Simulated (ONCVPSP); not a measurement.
Nb ONCV: all-electron and pseudo phase curves

```
Element                 : Nb
Generator               : ONCVPSP 4.0.1
Type                    : optimised norm-conserving Vanderbilt (ONCV)
Functional              : PBE
Relativity              : scalar-relativistic
Frozen core             : [Ar] 3d10
Valence charge          : 13
Reference configuration : 4s2 4p6 4d4 5s1
Partial waves           : 4s+5s: rc 2.30 bohr, ncon 4, nbas 8, qcut 6.6 1/bohr, 2 projectors; 4p: rc 1.95 bohr, ncon 5, nbas 9, qcut 6.6 1/bohr, local; 4d: rc 2.60 bohr, ncon 4, nbas 9, qcut 6.5 1/bohr, 3 projectors, debl 1.3 Ha
Local potential         : the p channel
Core correction         : Teter function, fcfact 5.75, rcfact 1.5
```

The phase is arctan(r·R′/R) of the radial function R(r), unwrapped; energies in Ha, scanned from -4 to 5 Ha. A pole is an energy at which the radial function vanishes at the test radius. The pseudo phase is shifted by a multiple of π to meet the all-electron one at the reference energy, and phase errors are pseudo minus all-electron; the curves can meet again beyond the range given. Levels narrower than the energy grid can be missing from the lists of poles.

For each channel, where are the poles, and over which energies does the pseudopotential scatter like the atom?

```csv
channel,radius (bohr),reference energy (Ha),"poles, all-electron","poles, pseudo",unbroken range about the reference energy with phases within 0.05 rad,phase error 1 Ha above the reference energy (rad)
s,2.33,-0.15,"-2.08, 2.36","-2.08, 2.31",below 3.6,-0.001
p,1.98,-1.27,-0.86,"-0.86, 4.21",below 0.3,-0.015
d,2.65,-0.11,"0.19, 3.13","0.19, 3.13",below 4.9,+0.000
```

Phases in the d channel:

```json
{"E (Ha)": "-3.98", "all-electron": "1.415", "pseudo": "1.415"}
{"E (Ha)": "-3.50", "all-electron": "1.403", "pseudo": "1.403"}
{"E (Ha)": "-3.02", "all-electron": "1.387", "pseudo": "1.387"}
{"E (Ha)": "-2.54", "all-electron": "1.367", "pseudo": "1.367"}
{"E (Ha)": "-2.06", "all-electron": "1.337", "pseudo": "1.338"}
{"E (Ha)": "-1.58", "all-electron": "1.292", "pseudo": "1.292"}
{"E (Ha)": "-1.10", "all-electron": "1.204", "pseudo": "1.204"}
{"E (Ha)": "-0.62", "all-electron": "0.929", "pseudo": "0.929"}
{"E (Ha)": "-0.14", "all-electron": "-1.038", "pseudo": "-1.038"}
{"E (Ha)": "0.34", "all-electron": "-1.678", "pseudo": "-1.678"}
{"E (Ha)": "0.82", "all-electron": "-2.039", "pseudo": "-2.039"}
{"E (Ha)": "1.30", "all-electron": "-3.492", "pseudo": "-3.491"}
{"E (Ha)": "1.78", "all-electron": "-4.381", "pseudo": "-4.381"}
{"E (Ha)": "2.26", "all-electron": "-4.572", "pseudo": "-4.572"}
{"E (Ha)": "2.74", "all-electron": "-4.661", "pseudo": "-4.661"}
{"E (Ha)": "3.22", "all-electron": "-4.723", "pseudo": "-4.723"}
{"E (Ha)": "3.70", "all-electron": "-4.783", "pseudo": "-4.783"}
{"E (Ha)": "4.18", "all-electron": "-4.868", "pseudo": "-4.866"}
{"E (Ha)": "4.66", "all-electron": "-5.072", "pseudo": "-5.058"}
```

Run time: the ONCVPSP run behind this took 3.8 s of wall time on one thread (processor not recorded).
